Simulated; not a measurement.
Trend from O+ to Po+: ionisation energy by Delta-SCF between NIST ground configurations, and size. Calculated with a radial shooting solver on a logarithmic mesh with Libxc functionals: non-relativistic Kohn-Sham, LDA (Slater exchange, Perdew-Wang correlation), spin-polarised, spherical densities, point nucleus; open shells are filled with parallel spins first (spin-orbit coupling, left out, can overturn this in heavy ions).

O+: configuration [He] 2s2 2p3; configuration of the ion [He] 2s2 2p2; IE (eV) 35.563; NIST (eV) 35.121; kind exp.; r at 0.001 e/bohr^3 (bohr) 2.85
S+: configuration [Ne] 3s2 3p3; configuration of the ion [Ne] 3s2 3p2; IE (eV) 23.340; NIST (eV) 23.338; kind exp.; r at 0.001 e/bohr^3 (bohr) 3.68
Se+: configuration [Ar] 3d10 4s2 4p3; configuration of the ion [Ar] 3d10 4s2 4p2; IE (eV) 21.362; NIST (eV) 21.20; kind exp.; r at 0.001 e/bohr^3 (bohr) 3.89
Te+: configuration [Kr] 4d10 5s2 5p3; configuration of the ion [Kr] 4d10 5s2 5p2; IE (eV) 18.795; NIST (eV) 18.6; kind exp.; r at 0.001 e/bohr^3 (bohr) 4.26
Po+: configuration [Hg] 6p3; configuration of the ion [Hg] 6p2; IE (eV) 17.756; NIST (eV) 19; kind semi-emp.; r at 0.001 e/bohr^3 (bohr) 4.43

Reference values: NIST Atomic Spectra Database (exp. = measured, semi-emp. = semi-empirical, theory = theoretical value adopted there). Relativity is left out here, which matters for elements this heavy. Open shells are spherical and high-spin; term and fine-structure splittings are not resolved.

Run times: 10 timed runs behind this took 0.05 to 0.23 s of wall time each (median 0.14 s), on one thread (processor not recorded).
